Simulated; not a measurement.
Reactions of CH5BO3, SMILES `OCB(O)O`.

Gas-phase electronic energies from the program, PBE0-D4/def2-TZVP geometries. CBS: MP2 limit from def2 TZ/QZ plus the TZ coupled-cluster correction, frozen cores. This one scheme is used for every species. DFT in def2-TZVPP. B3LYP here is the variant with VWN-RPA as its local correlation; programs differ in this. For Br, Se outer-core shells are correlated without core-valence functions, which leaves a few kJ/mol of doubt a bond. Scalar relativity is left out up to krypton. One conformer a species, not always the lowest.

```csv
reaction,B2PLYP (kJ/mol),CCSD/CBS(def2) (kJ/mol),r2SCAN-D4 (kJ/mol),B3LYP-D4 (kJ/mol),CCSD(T)/CBS(def2) (kJ/mol)
`OCB(O)O` + `CCO` → `CCOB(O)O` + CH₃OH,-116,-115,-114,-115,-113
`OCB(O)O` + `[CH3][Al]([CH3])[OH]` → `[CH3][Al]([CH3])[O]B(O)O` + CH₃OH,-120,-120,-118,-121,-117
`OCB(O)O` + CH₄ → `CCB(O)O` + H₂O,-29,-38,-30,-27,-39
`OCB(O)O` + `O=C/C=C\O` → `O[B-]1(O)OC=CC=[O+]1` + CH₃OH,-69,-73,-75,-71,-72
`OCB(O)O` + `FC(F)(F)S` → `OB(O)SC(F)(F)F` + CH₃OH,-44,-42,-49,-46,-44
`OCB(O)O` + H₂ → `CB(O)O` + H₂O,-101,-107,-97,-96,-104
`OCB(O)O` + `C[SeH]` → `C[Se]CO` + `OBO`,32,37,33,32,33
`OCB(O)O` + HBr → `OB(O)Br` + CH₃OH,-62,-61,-63,-60,-61
`OCB(O)O` + H₂S → `OB(O)S` + CH₃OH,-40,-37,-42,-39,-38
`OCB(O)O` + `NBO` → `OBNCO` + `OBO`,52,56,56,53,55
```

Largest T1 diagnostic: 0.018, for `O=C/C=C\O`.

Wall-clock times of runs on species here (2 to 15 atoms): PBE0-D4/def2-TZVPP single point (24 runs), 0.05 to 7.5 s each on 2 to 4 threads, plus one NVIDIA H100 GPU for 4 of the runs; PBE0-D4/def2-TZVP vibrational analysis (16 runs), 0.15 s to 4.7 min each on 2 to 4 threads. They ran on various AMD EPYC, Arm Neoverse and Intel Xeon processors (where recorded). Some hosts and some GPUs were shared with other jobs. The program was a development build.
